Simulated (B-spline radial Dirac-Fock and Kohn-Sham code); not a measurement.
# Two-hole binding energies of Sg³⁷⁺

System: the Sg³⁷⁺ ion, [Xe] 4f14 5d1 (predicted ground configuration).

Input of the calculation (task.json; shells as n, l, electrons):

```json
{"items": [{
  "Z": 106,
  "q": 37,
  "cfg": [[1, 0, 2], [2, 0, 2], [2, 1, 6], [3, 0, 2], [3, 1, 6], [3, 2, 10], [4, 0, 2], [4, 1, 6], [4, 2, 10], [4, 3, 14], [5, 0, 2], [5, 1, 6], [5, 2, 1]],
  "A": 269,
  "rrms": 5.9666,
  "do": ["binding", "quiet", "double"]
}]}
```

Command: `python xray_run.py task.json out`

These are calculated numbers from a radial B-spline solver; the model is Dirac-Fock ΔSCF + Breit + QED. U is the two-hole binding energy less the two single-hole energies, the effective repulsion of the holes after relaxation. Each two-hole energy is an average over J within one jj subconfiguration.

| holes | E(a) (eV) | E(b) (eV) | E(ab) (eV) | U (eV) |
| --- | --- | --- | --- | --- |
| 1s⁻² | 166000.6 | 166000.6 | 334760.1 | 2758.9 |
| 1s⁻¹ 2p3/2⁻¹ | 166000.6 | 25180.8 | 191760.3 | 578.9 |
| 1s⁻¹ 3d3/2⁻¹ | 166000.6 | 6880.0 | 173095.2 | 214.5 |
| 2s⁻¹ 2p3/2⁻¹ | 34082.6 | 25180.8 | 59645.3 | 381.8 |
| 2s⁻¹ 3d3/2⁻¹ | 34082.6 | 6880.0 | 41171.9 | 209.2 |
| 2p1/2⁻¹ 3d3/2⁻¹ | 33051.3 | 6880.0 | 40140.8 | 209.5 |
| 2p3/2⁻¹ 3s⁻¹ | 25180.8 | 9972.3 | 35353.8 | 200.7 |
| 2p3/2⁻¹ 3p1/2⁻¹ | 25180.8 | 9498.0 | 34897.5 | 218.8 |
| 3d3/2⁻¹ 3d5/2⁻¹ | 6880.0 | 6536.8 | 13577.1 | 160.2 |
| 4d3/2⁻² | 2526.4 | 2526.4 | 5127.0 | 74.2 |
| 4f5/2⁻² | 1978.8 | 1978.8 | 4035.4 | 77.7 |
| 4f7/2⁻² | 1952.1 | 1952.1 | 3981.4 | 77.1 |
| 5p1/2⁻² | 1588.9 | 1588.9 | 3226.2 | 48.4 |
| 5p1/2⁻¹ 5p3/2⁻¹ | 1588.9 | 1412.2 | ? | ? |

Problem. Give the missing two-hole energy and U.

Solution. E(ab) = 3044.5 eV and U = 43.4 eV.
